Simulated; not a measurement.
Results of a calculation; reference values are marked as such.
Coulomb parameter of the 5f shell of the neptunium ion Np+ in the model configuration [Rn] 5f4 6d1 7s1, as a second difference U = [E(n + 0.25) + E(n - 0.25) - 2 E(n)] / (0.25)^2 with all orbitals relaxed. "Bare": the charge of the atom changes with n. "Screened": the 6d shell takes up the change at fixed total charge, which measures U(5f,5f) + U(6d,6d) - 2 U(5f,6d). Code: a radial shooting solver on a logarithmic mesh with Libxc functionals. Model: scalar-relativistic Kohn-Sham, PBEsol, spin-unpolarised, spherical densities, point nucleus.

| case | configuration | E - E(n) (eV) |
|---|---|---|
| start | [Rn] 5f4 6d1 7s1 | 0.000 |
| bare +0.25 | [Rn] 5f4.25 6d1 7s1 | -2.282 |
| bare -0.25 | [Rn] 5f3.75 6d1 7s1 | 2.981 |
| screened +0.25 | [Rn] 5f4.25 6d0.75 7s1 | -0.576 |
| screened -0.25 | [Rn] 5f3.75 6d1.25 7s1 | 0.712 |

U(bare) = 11.168 eV, U(screened by 6d) = 2.186 eV, against the Slater integral F0(5f,5f) = 17.897 eV with frozen orbitals.

Time and hardware: 5 timed runs behind this needed 0.23 to 0.24 s of wall time each (median 0.23 s), on one thread (processor not recorded).
